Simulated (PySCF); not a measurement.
The vertical singlet excitations below were computed for one of the candidates. Level of theory: PySCF, TDDFT CAM-B3LYP/def2-SVPD, vertical, gas phase, core orbitals frozen in the response. Geometries: GFN2-xTB, one conformer each.

| state | λ (nm) | f |
| --- | --- | --- |
| S1 | 160.2 | 0.0054 |
| S2 | 137.2 | 0.026 |
| S3 | 133.4 | 0.0088 |
| S4 | 130.0 | 0.046 |
| S5 | 126.6 | 0.011 |
| S6 | 120.9 | 0.0068 |
| S7 | 119.9 | 0.026 |
| S8 | 117.5 | 0.0063 |

Triplets computed (Tamm–Dancoff): 7.38, 8.73, 8.95 eV.

**Question.** Which candidate is it?
A. `c1(ccco1)OC`
B. `C[C@H](O)C(F)(F)F`
C. `CCOC(F)(F)F`
D. `C(OCC#N)F`

**Answer.** B. Its S1 lies at 7.74 eV; the nearest of the others has S1 at 7.41 eV. S1 is HOMO→LUMO (84%), HOMO→LUMO+1 (9%). Löwdin shares by element: HOMO oxygen 60%, carbon 21% or more, hydrogen 7% or more; LUMO oxygen 25%, hydrogen 14% or more, carbon 12% or more, fluorine 9% or more (atoms not listed hold the other 39%). At the same level the other candidates give, for their lowest levels:
- `N#CCOCF`: 167 nm (f 0.001); 155 nm (f 0.008); 152 nm (f 0.003); 148 nm (f 0.001); 138 nm (f 0.005); T1 6.37 eV; HOMO -11.04, LUMO 0.77 eV
- `COc1ccco1`: 218 nm (f 0.001); 211 nm (f 0.195); 194 nm (f 0.020); 186 nm (f 0.001); 179 nm (f 0.061); T1 3.89 eV; HOMO -7.15, LUMO 1.34 eV
- `CCOC(F)(F)F`: 136 nm (f 0.001); 126 nm (f 0.001); 122 nm (f 0.053); 121 nm (f 0.011); 120 nm (f 0.045); T1 8.88 eV; HOMO -11.05, LUMO 1.17 eV

Conformer computed: `[CH3:1][C@H:2]([OH:3])[C:4]([F:5])([F:6])[F:7]`: C1–C2–C4–F5 -65°, H–O3–C2–C1 -177°.

Timing: 4 timed runs behind this (TDDFT CAM-B3LYP/def2-SVPD; inputs of 10 to 13 atoms) took 21 to 32 s of wall time each, on one thread of Arm Neoverse V1 (where recorded). Some hosts were shared, so the times are rough.
